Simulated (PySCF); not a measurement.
Compound: C₃H₁₁ClSi₂.
SMILES: `CC(C)[SiH2][SiH2]Cl`

Torsions of this conformer, `[CH3:1][CH:2]([CH3:3])[SiH2:4][SiH2:5][Cl:6]`: C1–C2–Si4–Si5 -59°, C2–Si4–Si5–Cl6 179°.

The closed-shell ground state was solved at several levels (PySCF, density fitting, gas phase, non-relativistic). Geometry: PBE0-D3(BJ)/def2-SVP, one conformer, isolated molecule.

```
          level  basis functions  HOMO (eV)  LUMO (eV)  gap (eV)  dipole (D)
B3LYP/def2-SVPD              223      -7.62      -0.81      6.81        2.66
  PBE0/pcSseg-1              178      -7.89      -0.62      7.27        2.85
```

Q: Estimate the row for B97-2/pcSseg-1, a basis of 178 functions; the other rows only guide the guess.

A: HOMO -7.67 eV, LUMO -0.59 eV, gap 7.08 eV, dipole 2.85 D.

Q: Over all these levels, which gives the widest orbital gap and which the narrowest?

A: PBE0/pcSseg-1 (global hybrid, 25 % exact exchange) has the widest, 7.27 eV, and B3LYP/def2-SVPD (global hybrid, 20 % exact exchange) the narrowest, 6.81 eV. Functional and basis both differ between the two, so the spread mixes both effects.

Q: How far do the dipole and the HOMO energy spread over the levels?

A: The dipole runs from 2.66 to 2.85 D (mean 2.79 D) and the HOMO from -7.89 to -7.62 eV.

Wall-clock times with 17 atoms in the input: B97-2/pcSseg-1 NMR shielding, 17 s; PBE0/pcSseg-1 NMR shielding, 18 s; TDDFT B3LYP/def2-SVPD, 3.4 min. They ran on one thread (processor not recorded). This isn't a like-for-like benchmark.
